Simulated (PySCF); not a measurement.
**Ionisation energy of Fm⁷³⁺ by level of theory**

Fm⁷³⁺ [Ar] 3d9 [3d3/2^4 3d5/2^5, M_J = 5/2] → Fm⁷⁴⁺ [Ar] 3d8 [3d3/2^4 3d5/2^4, M_J = 4], as a difference of total energies. All numbers are calculated (PySCF 2.14, the two-component X2C-1e Hamiltonian, in an uncontracted even-tempered set (15 s from 28 bohr⁻², ratio 2.8; 13 p from 36 bohr⁻², ratio 2.8; 8 d from 36 bohr⁻², ratio 2.8; 3 f from 130 bohr⁻², ratio 3)). Correlated levels: [Ne] frozen; the 70 highest virtual spinors dropped. "Screened" scales the spin-orbit matrix elements by Boettger's factors to mimic the two-electron term; Breit and QED terms are absent.

```
                    method  ionisation energy (eV)
           GHF (spin-free)                  9494.0
          GMP2 (spin-free)                  9495.4
 GHF (screened spin-orbit)                  9381.5
GMP2 (screened spin-orbit)                  9382.9
```

Breit and QED terms and the two-electron picture change are absent.

The spin-free rows relax to the high-spin LS determinant and lack the spin-orbit shift.

The labels give the starting determinants; with spin-orbit coupling the two ends relaxed to ⟨J²⟩ = 8.75, ⟨L²⟩ = 6.25, ⟨S²⟩ = 1.01 and ⟨J²⟩ = 20.00, ⟨L²⟩ = 13.63, ⟨S²⟩ = 1.91.

For comparison: 9370 ± 90 eV (theoretical estimate listed by NIST; NIST Atomic Spectra Database, ionization energies).
